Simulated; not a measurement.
Ionisation ladder of manganese, from Mn22+ to Mn24+. Each ion is in the ground configuration listed by NIST, and IE = E(next ion) - E(this ion), with E = 0 for the bare nucleus. Method: scalar-relativistic Kohn-Sham, PBEsol, spin-polarised, spherical densities, finite nucleus; open shells are filled with parallel spins first; Fermi nuclear charge, rms radius 3.7057 fm; computed with a radial shooting solver on a logarithmic mesh with Libxc functionals.

species  configuration  IE, Delta-SCF (eV)  <r> HOMO (bohr)  IE, NIST (eV)    kind  error (eV)
Mn22+         [He] 2s1              1880.4            0.250         1879.9  theory        +0.5
Mn23+             [He]              8136.7           0.0603         8140.8  theory        -4.1
Mn24+              1s1              8562.3           0.0594         8572.0  theory        -9.7

Reference values: NIST Atomic Spectra Database (exp. = measured, semi-emp. = semi-empirical, theory = theoretical value adopted there). The ionisation energy per charge of the ion left behind rises most, in proportion, at Mn23+ ([He]), from 81.756 to 339.03 eV.

Timing: 3 timed runs behind this needed 0.03 to 0.06 s of wall time each, on one thread (processor not recorded).
